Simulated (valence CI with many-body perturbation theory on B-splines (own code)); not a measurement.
Results of a calculation; reference values are marked as such.
Cm XC: magnetic and hyperfine properties of the levels

Level of theory: valence CI with perturbative core correlation (CI+MBPT): five valence electrons over a frozen Dirac-Fock core [He], a basis of 9 s, 9 p, 8 d, 6 f, 3 g, 1 h functions for each j, with the one-electron correlation potential Σ1, the two-electron term Σ2, the three-electron term Σ3, Breit, model QED; selected CI, second order for the rest (own B-spline code, finite nucleus).

The last digits are not significant, and no measured levels were compared; by estimate large intervals hold to a few tenths of a per cent, small ones and those within an open d or f shell to about a per cent. Among the levels kept, up to 1400 cm⁻¹ of a level comes from second order outside the variational space, and about a tenth of that is noise between levels of different J, which matters for small intervals.

A/g_I is the dipole constant over the nuclear g factor μ/I (μ in nuclear magnetons, uniformly magnetised nucleus), B/Q the quadrupole constant per barn. Both hold the static response of the core; the bare values leave it out. Large factors of s and p1/2 electrons are usually good to 5 to 10 %; those of open d and f shells near neutrality can be off by tens of per cent, and small factors of p3/2, d and f electrons come from cancelling terms and can be off by a factor of two or in sign, in half-filled shells by more. B is blank for J = 1/2, where it vanishes, and for nearly pure S terms. Energies count from the lowest level.

Levels are named by their leading jj configuration (3d3/2^4 stands for four electrons in 3d with j = 3/2), which in mixed levels can hold well under half, so a name can repeat and another be missing. Letters in brackets count levels of one name in rising energy.

```
                             Level  E (eV)      g  A/g_I (MHz)  A/g_I bare  B/Q (MHz/b)  B/Q bare
        (2s^2 2p1/2^2 2p3/2) J=3/2       0  1.277      1960000     2000000      4060000   4070000
        (2s^2 2p1/2 2p3/2^2) J=3/2    4882  1.411     -3990000    -3930000       111000    111000
        (2s^2 2p1/2 2p3/2^2) J=5/2    4902  1.132      7940000     7950000        -6530     -6540
        (2s^2 2p1/2 2p3/2^2) J=1/2    4987  0.572     3.18e+07    3.17e+07                       
        (2s 2p1/2^2 2p3/2^2) J=5/2    5419  1.405     1.94e+07    1.93e+07       266000    266000
        (2s 2p1/2^2 2p3/2^2) J=1/2    5575  1.928     8.93e+07    8.84e+07                       
        (2s 2p1/2^2 2p3/2^2) J=3/2    5577  1.144    -1.55e+07   -1.53e+07      -226000   -226000
              (2s^2 2p3/2^3) J=3/2    9890  1.266      1990000     2030000     -4190000  -4200000
      (2s 2p1/2 2p3/2^3) J=3/2 [a]   10349  1.571     1.94e+07    1.92e+07     -3200000  -3210000
          (2s 2p1/2 2p3/2^3) J=5/2   10392  1.255     2.55e+07    2.53e+07     -4390000  -4400000
          (2s 2p1/2 2p3/2^3) J=1/2   10502  1.306    -3.72e+07   -3.68e+07                       
      (2s 2p1/2 2p3/2^3) J=3/2 [b]   10504  0.964       149000      278000     -1520000  -1520000
           (2p1/2^2 2p3/2^3) J=3/2   11096  1.272      1880000     1970000     -4100000  -4110000
           (2s^2 2p1/2^2 3s) J=1/2   14604  1.968     2.58e+07    2.56e+07                       
        (2s^2 2p1/2^2 3p1/2) J=1/2   14768  0.627      9660000     9640000                       
                (2s 2p3/2^4) J=1/2   15427  1.882     9.00e+07    8.91e+07                       
             (2p1/2 2p3/2^4) J=1/2   16029  0.572     3.20e+07    3.18e+07                       
        (2s^2 2p1/2^2 3p3/2) J=3/2   16224  1.308       599000      614000      1300000   1300000
        (2s^2 2p1/2^2 3d3/2) J=3/2   16345  0.772       344000      345000       238000    239000
        (2s^2 2p1/2^2 3d5/2) J=5/2   16688  1.176       116000      116000       233000    235000
   (2s^2 2p1/2 2p3/2 3s) J=3/2 [a]   19522  1.630      3700000     3690000      2670000   2670000
       (2s^2 2p1/2 2p3/2 3s) J=1/2   19536  1.271    -1.60e+07   -1.58e+07                       
       (2s^2 2p1/2 2p3/2 3s) J=5/2   19539  1.272     1.28e+07    1.27e+07      4030000   4040000
   (2s^2 2p1/2 2p3/2 3s) J=3/2 [b]   19550  0.915      7470000     7510000      2290000   2290000
    (2s^2 2p1/2 2p3/2 3p1/2) J=1/2   19680  1.714    -1.06e+07   -1.05e+07                       
(2s^2 2p1/2 2p3/2 3p1/2) J=3/2 [a]   19685  1.095      5950000     5960000       808000    809000
    (2s^2 2p1/2 2p3/2 3p1/2) J=5/2   19695  1.007      9530000     9540000      4020000   4020000
(2s^2 2p1/2 2p3/2 3p1/2) J=3/2 [b]   19771  1.271      3090000     3130000      4090000   4090000
       (2s 2p1/2^2 2p3/2 3s) J=5/2   20003  1.547     2.42e+07    2.41e+07      4090000   4100000
   (2s 2p1/2^2 2p3/2 3s) J=3/2 [a]   20047  1.377     2.71e+07    2.69e+07      2150000   2160000
       (2s 2p1/2^2 2p3/2 3s) J=1/2   20143  0.815    -3.52e+07   -3.48e+07                       
   (2s 2p1/2^2 2p3/2 3s) J=3/2 [b]   20159  1.351     -8360000    -8190000      2930000   2940000
    (2s 2p1/2^2 2p3/2 3p1/2) J=5/2   20177  1.282     2.10e+07    2.09e+07      4050000   4060000
(2s 2p1/2^2 2p3/2 3p1/2) J=3/2 [a]   20180  1.606     2.69e+07    2.67e+07      2820000   2830000
    (2s 2p1/2^2 2p3/2 3p1/2) J=1/2   20305  1.256    -2.98e+07   -2.94e+07                       
(2s 2p1/2^2 2p3/2 3p1/2) J=3/2 [b]   20306  0.944    -1.03e+07   -1.01e+07      2230000   2230000
(2s^2 2p1/2 2p3/2 3p3/2) J=5/2 [a]   21126  1.390     -2980000    -2940000      4450000   4450000
(2s^2 2p1/2 2p3/2 3p3/2) J=1/2 [a]   21131  1.540     -8930000    -8880000                       
(2s^2 2p1/2 2p3/2 3p3/2) J=3/2 [a]   21135  1.071     1.08e+07    1.07e+07     -2500000  -2510000
    (2s^2 2p1/2 2p3/2 3p3/2) J=7/2   21139  1.188      5670000     5690000      5380000   5380000
```

Timing: the run behind this took 2.7 min of wall time on one thread of AMD EPYC 7R43 (Zen 3). The host was shared with other jobs.
